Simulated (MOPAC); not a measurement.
MOPAC input (PM6):

```
PM6 FORCE THERMO(298,298) PRECISE LET UHF MS=0.5 GEO-OK AUX(PRECISION=9) THREADS=1
BiF2

Bi   -0.14481893 1   -0.10422212 1    0.22394196 1
F    -0.39943329 1    1.80457191 1   -0.93469825 1
F     1.59898501 1   -0.94130893 1   -0.92022308 1
```

From the last part of the output:

```
     F    3   2.136031   0.068167   2.146800

          HEAT OF FORMATION =     -47.694938 KCALS/MOLE

          ZERO POINT ENERGY       1.469 KCAL/MOL

           NORMAL COORDINATE ANALYSIS (Total motion = 1 Angstrom)

   Root No.       1         2         3

                 1 A1      2 A1      1 B2

                 113.2     455.8     458.5

           1   -0.0393   -0.0367   -0.0486
           2   -0.0453   -0.0423    0.0421
           3    0.0000    0.0000   -0.0000
           4   -0.0371    0.4720    0.4679
           5    0.4686   -0.0020    0.0000
           6   -0.0000    0.0000   -0.0000
           7    0.4691   -0.0689    0.0663
           8    0.0297    0.4670   -0.4631
           9   -0.0000   -0.0000    0.0000

           MASS-WEIGHTED COORDINATE ANALYSIS (NORMAL COORDINATES)

   Root No.       1         2         3

                 1 A1      2 A1      1 B2

                 113.2     455.8     458.5

           1   -0.1877   -0.1754   -0.2317
           2   -0.2165   -0.2024    0.2009
           3    0.0000    0.0000   -0.0000
           4   -0.0535    0.6813    0.6730
           5    0.6753   -0.0028    0.0000
           6   -0.0000    0.0000   -0.0000
           7    0.6761   -0.0994    0.0954
           8    0.0428    0.6740   -0.6662
           9   -0.0000   -0.0000    0.0000

          DESCRIPTION OF VIBRATIONS

 VIBRATION          1    1A1         ATOM PAIR     ENERGY CONTRIBUTION    RADIAL
 FREQUENCY           113.16         Bi1 -- F 3         +50.0% ( 58.2%)      2.2%
 TRANSITION DIPOLE   1.0201         Bi1 -- F 2         +50.0% ( 58.2%)      2.2%
 TRAVEL (Ang.)       0.2516
 REDUCED MASS        9.4124
 EFFECTIVE MASS     36.6596
 FORCE CONSTANT      0.0710

 VIBRATION          2    2A1         ATOM PAIR     ENERGY CONTRIBUTION    RADIAL
 FREQUENCY           455.84         Bi1 -- F 3         +50.0% ( 70.7%)     94.9%
 TRANSITION DIPOLE   0.4772         Bi1 -- F 2         +50.0% ( 70.7%)     94.9%
 TRAVEL (Ang.)       0.1264
 REDUCED MASS        9.2606
 EFFECTIVE MASS     25.8739
 FORCE CONSTANT      1.1337

 VIBRATION          3    1B2         ATOM PAIR     ENERGY CONTRIBUTION    RADIAL
 FREQUENCY           458.51         Bi1 -- F 3         +50.0% ( 71.2%)     95.3%
 TRANSITION DIPOLE   0.4140         Bi1 -- F 2         +50.0% ( 71.2%)     95.3%
 TRAVEL (Ang.)       0.1235
 REDUCED MASS        9.6447
 EFFECTIVE MASS     28.1778
 FORCE CONSTANT      1.1946

      SYMMETRY NUMBER FOR POINT-GROUP C2v =  2

          SYSTEM IS A GROUND STATE

 BiF2

          MOLECULE IS NOT LINEAR

          THERE ARE  3 GENUINE VIBRATIONS IN THIS SYSTEM
          THIS THERMODYNAMICS CALCULATION IS LIMITED TO
          MOLECULES WHICH HAVE NO INTERNAL ROTATIONS

                    CALCULATED THERMODYNAMIC PROPERTIES
                                          *
   TEMP. (K)   PARTITION FUNCTION   H.O.F.    ENTHALPY  HEAT CAPACITY ENTROPY
                                   KCAL/MOL   CAL/MOLE    CAL/K/MOL  CAL/K/MOL

 298.00  VIB.     0.2999D+01                   768.1807     4.6275     4.7604
         ROT.     0.4465D+05                   888.2803     2.9808    24.2569
         INT.     0.1339D+06                  1656.4610     7.6083    29.0173
         TRA.     0.3752D+28                  1480.4672     4.9680    42.4108
         TOT.                      -47.695    3136.9281    12.5763    71.4281

   *: NOTE: HEATS OF FORMATION ARE RELATIVE TO THE
            ELEMENTS IN THEIR STANDARD STATE AT 298K
              (=  Standard Enthalpy of Formation).

            Hvib:  Zero-point energy is not included.
                   frequencies of less than zero cm-1 are not included.
            Hrot = (3/2)RT
            Htra = (3/2)RT + pV = (5/2)RT

            Heat capacity is Cp, not Cv

          For more information, see: HTTP://OpenMOPAC.net/Manual/thermochemistry.html

           FORCE CONSTANT IN CARTESIAN COORDINATES (Millidynes/A)

    ATOM   CHEMICAL       X               Y               Z
   NUMBER   SYMBOL  FORCE CONSTANT  FORCE CONSTANT  FORCE CONSTANT

      1      Bi        2.233180        2.166470        0.000688
      2       F        2.145907        0.065468        0.000170
      3       F        0.110020        2.101355        0.000170

 **********************
 *                    *
 * JOB ENDED NORMALLY *
 *                    *
 **********************

 == MOPAC DONE ==
```
